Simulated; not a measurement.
The gradient vanishes at this geometry of Na(OH) (point group C∞v).

```xyz
3

Na    -1.0782    -0.7858    -0.8891
O      0.2179     0.1588     0.1797
H      0.8602     0.6269     0.7093
```
Charge 0, spin multiplicity 1.

**Question.** A frequency calculation with frozen-core CCSD(T)/def2-TZVP, unrestricted as run follows. What does it show?

**Answer.** Minimum. Modes (cm⁻¹): 276, 276, 587, 3938. No other multiplicity that converged ends lower. At this point <S²> of the reference = 0.00. Frozen core orbitals: 2, fewer than the noble-gas cores hold.
